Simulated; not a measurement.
Q: The mendelevium ion Md26+, configuration [Xe] 4f14 5d7. Method: Dirac Kohn-Sham, PBE, spin-unpolarised, spherical densities, finite nucleus; open shells fill j = l - 1/2 first; Fermi nuclear charge, rms radius 5.89 fm (estimated from 0.836 A^(1/3) + 0.57 fm); computed with a radial shooting solver on a logarithmic mesh with Libxc functionals. Some entries of the table are withheld. Estimate them.

orbital,occ.,eigenvalue (hartree),<1/r> (bohr^-1)
1s1/2,2,-5382.088,146.4
2s1/2,2,-1063.179,37.89
2p1/2,2,-1031.085,(1)
2p3/2,4,-804.7787,(2)
3s1/2,2,-294.7185,(3)
3p1/2,2,-279.6609,13.56
3p3/2,4,-226.1960,10.21
3d3/2,4,(4),10.12
3d5/2,6,(5),9.515
4s1/2,2,-96.83716,5.864
4p1/2,2,-89.77661,5.763
4p3/2,4,-75.06123,4.621
4d3/2,4,-63.92980,4.453
4d5/2,6,-61.31616,4.242
4f5/2,6,-46.70270,(6)
4f7/2,8,-45.96280,(7)
5s1/2,2,-40.01917,2.763
5p1/2,2,-36.98017,2.671
5p3/2,4,-32.67787,2.263
5d3/2,4,-28.03707,2.110
5d5/2,3,-27.30788,2.037

A: 
(1) 2p1/2 <1/r> (bohr^-1): 37.99
(2) 2p3/2 <1/r> (bohr^-1): 25.42
(3) 3s1/2 <1/r> (bohr^-1): 13.62
(4) 3d3/2 eigenvalue (hartree): -202.5258
(5) 3d5/2 eigenvalue (hartree): -192.3319
(6) 4f5/2 <1/r> (bohr^-1): 4.017
(7) 4f7/2 <1/r> (bohr^-1): 3.938

Cost: the calculation behind this took 0.14 s on one thread (processor not recorded).
